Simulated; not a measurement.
HBe, doublet, at a GFN2-xTB geometry (such geometries of metal compounds can be far from the true shape) (the spin is typed, not shown lowest).

The input:
Input:
```yaml
crystal:
  periodic: [false, false, false]
  atoms:
    - {symbol: Be, position_ang: [-0.00000000, -0.00000000, -0.26243405]}
    - {symbol: H, position_ang: [0.00000000, 0.00000000, 1.04973619]}
basis:
  gaussian:
    orbitals: 3-21G.json
hamiltonian:
  xc: blyp
  dispersion: d3bj
magnetization: {spin_polarized: true, initial_magnetization: 1}
```
The basis file holds 3-21G in the JSON format of the Basis Set Exchange.

Problem. Give the <S^2> at the level the program with BLYP-D3BJ/3-21G.

Solution. 0.751

Problem. Predict the total energy from BLYP-D3BJ/3-21G.

Solution. -15.1518 Eh

Problem. What is the computed number of basis functions (BLYP-D3BJ/3-21G)?

Solution. 11
